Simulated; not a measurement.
Stepwise reaction of `C[Se]B(Cl)Cl` with hydrogen fluoride, as a gas-phase model of exchange steps in deposition or etching. ΔE in kJ/mol; ΔG adds harmonic PBE0-D4 terms to CCSD(T)/CBS, at 1 bar.

Calculated with an electronic-structure code (gas phase, PBE0-D4/def2-TZVP geometries, no zero-point term in ΔE). CBS: MP2 limit from def2 TZ/QZ plus the TZ coupled-cluster correction, frozen cores. This one scheme is used for every species. Functionals use def2-TZVPP. B3LYP here is the variant with VWN-RPA as its local correlation; programs differ in this. For Se outer-core shells are correlated without core-valence functions, which leaves a few kJ/mol of doubt a bond. Scalar relativity is left out up to krypton. Each species was taken in one conformer, which may not be the lowest.

```json
{"step": "1", "reaction": "`C[Se]B(Cl)Cl` + H–F → `C[Se]B(F)Cl` + HCl", "PBE-D4": "-43.3", "B3LYP-D4": "-52.8", "ωB97M-V": "-53.2", "CCSD(T)/CBS": "-43.6", "ΔG(600 K)": "-48.3"}
```

Give the row of step 2, `C[Se]B(F)Cl` + H–F → `C[Se]B(F)F` + HCl. (Estimate.)

Computed: 
```
step                                  reaction  PBE-D4  B3LYP-D4  ωB97M-V  CCSD(T)/CBS  ΔG(600 K)
   2  `C[Se]B(F)Cl` + H–F → `C[Se]B(F)F` + HCl   -49.2     -59.2    -59.0        -51.8      -59.3
```

By hand: ΔE of the 2 steps together at CCSD(T)/CBS.

(-43.6) + (-51.8) = -95.4 kJ/mol, or -47.7 kJ/mol a step.

In ΔE each step is lower than the one before. All are downhill at CCSD(T)/CBS. ΔG lies between -59.3 and -48.3 kJ/mol a step. PBE-D4 differs from CCSD(T)/CBS by 0.3 to 2.6 kJ/mol a step. Isolated molecules leave out the surface, adducts and barriers. Largest T1 diagnostic: 0.011.

Wall-clock times of runs on species here (2 to 8 atoms): PBE-D4/def2-TZVPP single point (5 runs), 0.2 to 2.1 s each; B3LYP-D4/def2-TZVPP single point (5 runs), 0.25 to 4.5 s each; PBE0-D4/def2-TZVP relaxation (5 runs), 0.65 to 39 s each; PBE0-D4/def2-TZVP vibrational analysis (5 runs), 1.2 s to 2.1 min each. They ran on 2 to 4 threads of various Arm Neoverse and Intel Xeon processors (where recorded). Some hosts were shared, so the times are rough. The program was a development build.
